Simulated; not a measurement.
Reactions of BClFH₃OSi (`FB(Cl)O[SiH3]`).

Calculated with an electronic-structure code (gas phase, PBE0-D4/def2-TZVP geometries, no zero-point term in ΔE). CCSD(T)/CBS adds triple-zeta CCSD(T) − MP2 to the extrapolated MP2 energy (def2 sets, frozen cores). This one scheme is used for every species, atoms too. Functionals use def2-TZVPP. No spin–orbit coupling; open shells (•) take unrestricted orbitals. Spin–orbit coupling would lower the free atoms: a little for F. Bonds to Se are less sure, by a few kJ/mol each and by 10 to 20 or more in all where they break to atoms, as the def2 sets lack core-valence functions. Scalar relativity is left out up to krypton. One conformer a species, not always the lowest.

```csv
reaction,CCSD(T)/CBS(def2) (kJ/mol)
`FB(Cl)O[SiH3]` + H₂Se → `FB(Cl)[SeH]` + silanol,?
`FB(Cl)O[SiH3]` → `[SiH3]O[B]Cl`• + F•,?
`FB(Cl)O[SiH3]` + H–F → `FB(F)Cl` + silanol,-2
`FB(Cl)O[SiH3]` + `[OH][Al]([F])[Cl]` → `OB(Cl)O[SiH3]` + `[F][Al]([F])[Cl]`,-37
`FB(Cl)O[SiH3]` + `C[SiH2]N[SiH2]O` → `O[SiH2]N[SiH2][SiH3]` + `COB(F)Cl`,184
`FB(Cl)O[SiH3]` + NH₃ → `NB(F)Cl` + silanol,14
`FB(Cl)O[SiH3]` + H–F → `FB(F)O[SiH3]` + HCl,-60
`FB(Cl)O[SiH3]` + CH₄ → `CB(F)O[SiH3]` + HCl,71
`FB(Cl)O[SiH3]` + H₂O → `OB(F)O[SiH3]` + HCl,-49
`FB(Cl)O[SiH3]` + `[SiH3]OCS` → `[SiH3]OB(S)Cl` + `FCO[SiH3]`,?
```

Problem. Fill in the missing values. (Best estimate.)

Solution. Computed: `FB(Cl)O[SiH3]` + H₂Se → `FB(Cl)[SeH]` + silanol: +73.2 kJ/mol; `FB(Cl)O[SiH3]` → `[SiH3]O[B]Cl`• + F•: +707.2 kJ/mol; `FB(Cl)O[SiH3]` + `[SiH3]OCS` → `[SiH3]OB(S)Cl` + `FCO[SiH3]`: +74.0 kJ/mol.

Largest T1 diagnostic: 0.015, for `[SiH3]O[B]Cl`•.

Wall-clock times of runs on species here (2 to 14 atoms): PBE0-D4/def2-TZVPP single point (24 runs), 0.15 to 7 s each on 2 to 4 threads, plus one NVIDIA H100 GPU for 2 of the runs; PBE0-D4/def2-TZVP vibrational analysis (22 runs), 0.8 s to 4.2 min each on 2 to 4 threads. They ran on various AMD EPYC, Arm Neoverse and Intel Xeon processors (where recorded). Some hosts and some GPUs were shared with other jobs. The program was a development build.
